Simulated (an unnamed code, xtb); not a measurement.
## Relative energy of two structures of C6H6BN

We compare X, a singlet given by its coordinates, with Y, `BC1=CC=C(C#N)C1`, a singlet. Both are isolated molecules in the gas phase, relaxed with PBE0-D3(BJ)/def2-SVP; the shapes shown needn't be the lowest conformers.

X (Å):

```xyz
14

C     0.3129    0.7866   -2.1003
C     0.0326    1.2232   -3.4258
C     1.2318   -0.2156   -1.7356
C     1.4108   -0.1985   -0.3395
C     0.6025    0.7922    0.1942
C    -0.1428    1.4355   -0.8588
B    -1.3435    0.3835   -1.2294
N    -0.1812    1.5854   -4.5070
H    -2.3199    0.8409   -1.7697
H    -1.3005   -0.7382   -0.8029
H     1.6981   -0.9076   -2.4377
H     2.0140   -0.9076    0.2264
H     0.4645    1.0082    1.2545
H    -0.4885    2.4704   -0.8335
```

Close contacts (Å): C1–C2 1.42, C1–C3 1.41, C1–C6 1.47, C1–B7 1.91, C2–N8 1.16, C3–C4 1.41, C4–C5 1.39, C5–C6 1.44, C6–B7 1.64, C3–H11 1.09, C4–H12 1.09, C5–H13 1.09, C6–H14 1.09, B7–H9 1.21, B7–H10 1.20.

Y (Å):

```yaml
atoms:
  - { symbol: C, position_ang: [-0.6390, 0.7896, -1.8274] }
  - { symbol: C, position_ang: [0.3432, 0.2869, -2.6437] }
  - { symbol: C, position_ang: [1.5056, -0.0906, -1.8772] }
  - { symbol: C, position_ang: [1.2578, 0.1758, -0.5610] }
  - { symbol: C, position_ang: [2.1440, -0.0495, 0.5235] }
  - { symbol: C, position_ang: [-0.1145, 0.7524, -0.4220] }
  - { symbol: B, position_ang: [-2.0072, 1.2882, -2.2987] }
  - { symbol: N, position_ang: [2.8539, -0.2257, 1.4252] }
  - { symbol: H, position_ang: [-2.8207, 1.7191, -1.5140] }
  - { symbol: H, position_ang: [-2.2761, 1.2488, -3.4771] }
  - { symbol: H, position_ang: [0.2603, 0.1845, -3.7276] }
  - { symbol: H, position_ang: [2.4272, -0.5163, -2.2752] }
  - { symbol: H, position_ang: [-0.0894, 1.7561, 0.0407] }
  - { symbol: H, position_ang: [-0.7489, 0.1389, 0.2439] }
```

Task: Which of the two would you expect CCSD(T)/def2-SVP + ΔMP2/def2-TZVPP electronic energies to favour?

Result: Structure Y; the calculation gives E(Y) − E(X) = −4.5 kcal/mol.

The same difference at several levels:

```tsv
level	geometry	E(Y) − E(X) (kcal/mol)	departure from the last row (kcal/mol)	job, with rough time for the two
GFN2-xTB	GFN2-xTB	−3.2	+1.3	optimisation
HF/STO-3G	GFN2-xTB	−17.8	−13.3	single point, 0.6 s
r2SCAN-D4/def2-SVP	GFN2-xTB	−4.4	+0.1	single point, 3.8 s
PBE0-D3(BJ)/def2-SVP	PBE0-D3(BJ)/def2-SVP	−3.5	+1.1	optimisation, 65 s
HF/def2-SVP	PBE0-D3(BJ)/def2-SVP	−14.2	−9.6	part of the CCSD(T) run
MP2/def2-SVP	PBE0-D3(BJ)/def2-SVP	−2.3	+2.3	part of the CCSD(T) run
CCSD(T)/def2-SVP	PBE0-D3(BJ)/def2-SVP	−6.0	−1.4	single point
CCSD(T)/def2-SVP + ΔMP2/def2-TZVPP	PBE0-D3(BJ)/def2-SVP	−4.5		single point, 68 s
```

The levels shown agree on the order. The largest departure from CCSD(T)/def2-SVP + ΔMP2/def2-TZVPP is that of HF/STO-3G, 13.3 kcal/mol. The last row adds to CCSD(T) the change of the MP2 difference between the two basis sets, here +1.4 kcal/mol.

With thermal terms from frequencies at re-optimised GFN2-xTB minima (ideal gas, soft modes damped towards free rotors, one conformer each, 298.15 K, 1 atm): on the last row, ΔE + ΔZPE = −4.9, ΔH = −4.6, ΔG = −5.2 kcal/mol.

The correlated steps freeze 8 core orbitals. Codes used: unnamed code, xtb 6.7.1; the last row on 2 threads of Intel(R) Xeon(R) 6975P-C (Granite Rapids) on a shared host.
